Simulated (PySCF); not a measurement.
**Electron correlation in Es (einsteinium, neutral)**

[Rn] 5f11 6d1 7s1, one real determinant (an excited configuration). Calculation: PySCF 2.14, in cc-pVDZ-X2C (9s8p6d4f1g, 100 functions); scalar relativity by spin-free X2C-1e. Frozen: [Kr] 4d10 4f14; 39 electrons correlated.

MP2 pair energies summed by pair of shells (mhartree):

```json
{"pair": "5f-5f", "energy": "-299.62", "share (%)": "25.2"}
{"pair": "5f-6p", "energy": "-260.23", "share (%)": "21.9"}
{"pair": "5d-5f", "energy": "-179.86", "share (%)": "15.1"}
{"pair": "6p-6p", "energy": "-91.91", "share (%)": "7.7"}
{"pair": "5d-5d", "energy": "-62.92", "share (%)": "5.3"}
{"pair": "5d-6p", "energy": "-59.50", "share (%)": "5.0"}
{"pair": "5f-6s", "energy": "-47.09", "share (%)": "4.0"}
{"pair": "5p-5d", "energy": "-25.35", "share (%)": "2.1"}
{"pair": "6s-6p", "energy": "-22.94", "share (%)": "1.9"}
{"pair": "5p-5f", "energy": "-22.68", "share (%)": "1.9"}
{"pair": "5d-6s", "energy": "-22.60", "share (%)": "1.9"}
{"pair": "6p-7s", "energy": "-14.99", "share (%)": "1.3"}
{"pair": "6p-6d", "energy": "-14.75", "share (%)": "1.2"}
{"pair": "5f-6d", "energy": "-14.31", "share (%)": "1.2"}
{"pair": "5f-7s", "energy": "-12.67", "share (%)": "1.1"}
{"pair": "5p-5p", "energy": "-6.09", "share (%)": "0.5"}
{"pair": "5p-6p", "energy": "-5.84", "share (%)": "0.5"}
{"pair": "5s-5d", "energy": "-4.18", "share (%)": "0.4"}
{"pair": "6s-6s", "energy": "-3.99", "share (%)": "0.3"}
{"pair": "5p-6s", "energy": "-3.29", "share (%)": "0.3"}
{"pair": "5s-5f", "energy": "-3.22", "share (%)": "0.3"}
{"pair": "6d-7s", "energy": "-2.69", "share (%)": "0.2"}
{"pair": "5s-5p", "energy": "-2.42", "share (%)": "0.2"}
{"pair": "5d-6d", "energy": "-1.59", "share (%)": "0.1"}
{"pair": "5d-7s", "energy": "-1.44", "share (%)": "0.1"}
{"pair": "6s-6d", "energy": "-1.05", "share (%)": "0.1"}
{"pair": "6s-7s", "energy": "-0.57", "share (%)": "0.0"}
{"pair": "5s-6p", "energy": "-0.45", "share (%)": "0.0"}
{"pair": "5s-5s", "energy": "-0.44", "share (%)": "0.0"}
{"pair": "5s-6s", "energy": "-0.18", "share (%)": "0.0"}
```

Total MP2 correlation energy: -1189.1 mhartree.

Same-spin part -468.08 and opposite-spin part -721.02 mhartree; SCS-MP2 scales them by 1/3 and 6/5 to -1021.2 mhartree.

The reference is one real determinant that mixes LS terms of this configuration.

This basis was not built for core-valence correlation, so the inner-shell part is incomplete.
